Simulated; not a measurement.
Reaction (formal exchange of groups at the Si–C bond): `O=C([SiH3])CBr` + `C=[CH][ZnH]` → `C=[CH][Zn][SiH3]` + `O=CCBr`

Isolated molecules relaxed with PBE0-D4/def2-TZVP; ΔE leaves out vibrations. CCSD(T)/CBS adds triple-zeta CCSD(T) − MP2 to the extrapolated MP2 energy (def2 sets, frozen cores). Functionals use def2-TZVPP. For Br outer-core shells are correlated without core-valence functions, which leaves a few kJ/mol of doubt a bond. Scalar relativity is left out up to krypton. One conformer a species, not always the lowest.

```tsv
species	LC-ωPBE energy (Eh)
`O=C([SiH3])CBr`	-3017.59240
`C=[CH][ZnH]`	-1857.70512
`C=[CH][Zn][SiH3]`	-2148.32668
`O=CCBr`	-2726.98877
```

Question: Work out ΔE.

Answer: ΔE = (-2148.32668) + (-2726.98877) − (-3017.59240) − (-1857.70512) = -0.01793 Eh = -47.1 kJ/mol. CCSD(T)/CBS gives -42.6 kJ/mol.

Largest T1 diagnostic among the species: 0.015.

Leaving LDA and LC-ωPBE aside and taking each functional with its dispersion term where it has one, the values, not all of them listed here, spread over 11.1 kJ/mol, from HSE06-D4 to BLYP-D4. LDA lies +9.8 kJ/mol from PBE without D4. In def2-TZVPP, CCSD(T) changes the Hartree–Fock value by +8.9 kJ/mol (the triples alone add +2.4 kJ/mol) and MP2 changes it by +11.8 kJ/mol. The D4 term adds +8.6 kJ/mol with B3LYP and +4.6 kJ/mol with PBE0; it sums over pairs of atoms, weighted by their polarisabilities, and B3LYP, whose exchange is more repulsive, gets the larger term.

B3LYP here is the variant with VWN-RPA as its local correlation; programs differ in this.

Wall-clock times of runs on species here (7 to 10 atoms): BLYP-D4/def2-TZVPP single point (4 runs), 1.4 to 2.6 s each; PBE0-D4/def2-TZVPP single point (4 runs), 2.5 to 4 s each; PBE0-D4/def2-TZVP relaxation (4 runs), 21 to 44 s each; CCSD(T)/def2-TZVPP single point (2 runs), 50 s to 4.5 min each. They ran on 2 to 4 threads of various AMD EPYC, Arm Neoverse and Intel Xeon processors. The hosts were shared with other jobs. The program was a development build.
